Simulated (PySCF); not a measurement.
Isomers of C8H7F3O, from PBE0-D3(BJ)/def2-SVP geometry optimisation, gas phase (PySCF 2.14.0). One conformer each, no zero-point energy, no frequencies.

Question: Which isomer lies lowest at this level?
A. `[CH2:1]=[C:2]1[CH:3]=[C:4]([C:5]([F:6])([F:7])[F:8])/[C:9]1=[CH:10]/[O:11][CH3:12]` with C9–C10–O11–C12 -175°: A = 1366, B = 597.0, C = 449.1 MHz, dipole 2.53 D
B. `[O:1]=[C:2]1[CH:3]=[CH:4][C@H:5]([C:6]([F:7])=[C:8]([F:9])[F:10])[CH2:11][CH2:12]1` with C4–C5–C6–F7 -61°, O1–C2–C3–C4 -179°, C3–C4–C5–C6 145°, C4–C5–C11–C12 -48°, C5–C11–C12–C2 55°: A = 2390, B = 445.4, C = 431.2 MHz, dipole 2.45 D
C. `[OH:1][c:2]1[cH:3][cH:4][c:5]([CH2:6][C:7]([F:8])([F:9])[F:10])[cH:11][cH:12]1` with H–O1–C2–C3 1°, C4–C5–C6–C7 -86°: A = 2490, B = 467.3, C = 440.3 MHz, dipole 2.59 D
D. `[F:1][C:2]([F:3])([F:4])[CH2:5][O:6][c:7]1[cH:8][cH:9][cH:10][cH:11][cH:12]1` with C2–C5–O6–C7 96°, C5–O6–C7–C8 165°: A = 2408, B = 495.6, C = 451.9 MHz, dipole 1.79 D
E. `[OH:1][C@@H:2]([c:3]1[cH:4][cH:5][cH:6][cH:7][cH:8]1)[C:9]([F:10])([F:11])[F:12]` with H–O1–C2–C3 -175°, O1–C2–C3–C4 26° (CF3CH(OH)Ph): A = 1894, B = 629.5, C = 567.3 MHz, dipole 1.17 D
F. `[OH:1][CH2:2][c:3]1[cH:4][cH:5][c:6]([C:7]([F:8])([F:9])[F:10])[cH:11][cH:12]1` with H–O1–C2–C3 62°, O1–C2–C3–C4 -157°: A = 2564, B = 448.6, C = 412.1 MHz, dipole 2.47 D

Answer: C. That is `Oc1ccc(CC(F)(F)F)cc1`, 7.9 kcal/mol below the next.

```
                     SMILES                                                                       mapped SMILES      E (Eh)  relative (kcal/mol)  relative (kJ/mol)  dipole (D)
       Oc1ccc(CC(F)(F)F)cc1      [OH:1][c:2]1[cH:3][cH:4][c:5]([CH2:6][C:7]([F:8])([F:9])[F:10])[cH:11][cH:12]1  -682.63077                  0.0                0.0        2.59
  O[C@@H](c1ccccc1)C(F)(F)F    [OH:1][C@@H:2]([c:3]1[cH:4][cH:5][cH:6][cH:7][cH:8]1)[C:9]([F:10])([F:11])[F:12]  -682.61819                  7.9               33.0        1.17
       OCc1ccc(C(F)(F)F)cc1      [OH:1][CH2:2][c:3]1[cH:4][cH:5][c:6]([C:7]([F:8])([F:9])[F:10])[cH:11][cH:12]1  -682.61593                  9.3               39.0        2.47
         FC(F)(F)COc1ccccc1        [F:1][C:2]([F:3])([F:4])[CH2:5][O:6][c:7]1[cH:8][cH:9][cH:10][cH:11][cH:12]1  -682.60639                 15.3               64.0        1.79
O=C1C=C[C@H](C(F)=C(F)F)CC1  [O:1]=[C:2]1[CH:3]=[CH:4][C@H:5]([C:6]([F:7])=[C:8]([F:9])[F:10])[CH2:11][CH2:12]1  -682.54815                 51.8              216.9        2.45
  C=C1C=C(C(F)(F)F)/C1=C/OC  [CH2:1]=[C:2]1[CH:3]=[C:4]([C:5]([F:6])([F:7])[F:8])/[C:9]1=[CH:10]/[O:11][CH3:12]  -682.49889                 82.8              346.3        2.53
```

As drawn, the lowest has an aromatic ring and an O–H bond, which the highest lacks; the highest has a four-membered ring and a C=C bond outside aromatic rings, which the lowest lacks.

Run times: 6 timed runs behind this (PBE0-D3(BJ)/def2-SVP geometry optimisation; inputs of 19 atoms) needed 2.1 to 8.4 min of wall time each (median 4.2 min), on 1 to 2 threads of various AMD EPYC and Intel Xeon processors (where recorded). Some hosts were shared with other jobs.
